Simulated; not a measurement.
Ac4+, configuration [Hg] 6p3 7p2 (not the ground configuration). Calculated with a radial shooting solver on a logarithmic mesh with Libxc functionals: scalar-relativistic Kohn-Sham, r2SCAN, spin-polarised, spherical densities, finite nucleus; open shells are filled with parallel spins first (spin-orbit coupling, left out, can overturn this in heavy ions); meta-GGA in the generalised Kohn-Sham scheme; Fermi nuclear charge, rms radius 5.6697 fm.

Local quantities along the radius. ELF = 1/(1 + alpha^2) is the electron localisation function; alpha = (tau - tau_W)/tau_unif compares the Pauli kinetic energy density with that of the uniform gas (summed over spins). tau is taken from the large components.

r (bohr)     ELF    alpha
0.0006619  1.000  0.01888
0.0009043  1.000  0.02074
0.001235   0.999  0.02354
0.001688   0.999  0.02787
0.002306   0.999  0.03483
0.003175   0.998  0.04711
0.004338   0.995  0.06934
0.005926   0.987   0.1145
0.008096   0.955   0.2169
0.01106    0.821   0.4664
0.01523    0.495    1.011
0.02081    0.335    1.410
0.02843    0.509   0.9816
0.03884    0.728   0.6109
0.05306    0.665   0.7095
0.07307    0.367    1.313
0.09983    0.510   0.9797
0.1364     0.708   0.6428
0.1863     0.384    1.266
0.2566     0.473    1.055
0.3505     0.717   0.6287
0.4789     0.413    1.192
0.6542     0.454    1.096
0.8938     0.648   0.7378
1.231      0.408    1.204
1.681      0.611   0.7977
2.297      0.176    2.166
3.138      0.219    1.888
4.287      0.681   0.6843
5.904      0.205    1.971
8.066      0.002    23.06

On this mesh the ELF has minima near r = 0.021, 0.073, 0.22, 0.56, 1.2, 2.7 bohr, which separate the shells, and maxima near 0.046 (0.74), 0.14 (0.71), 0.35 (0.72), 0.89 (0.65), 1.7 (0.61), 4.3 (0.68).

Self-consistent cycle (total energy in hartree, residual of the potential): 1: -25656.29595, 2e+01; 2: -25681.31023, 1e+01; 3: -25689.04967, 1e+00; 4: -25689.25931, 6e-01; 5: -25689.27998, 5e-02; 6: -25689.29800, 9e-04; 7: -25689.29817, 8e-04; 8: -25689.29818, 9e-04; 9: -25689.29818, 8e-05; 10: -25689.29818, 4e-05; 11: -25689.29818, 1e-06.

Run time: the run behind this took 0.39 s of wall time on one thread (processor not recorded).
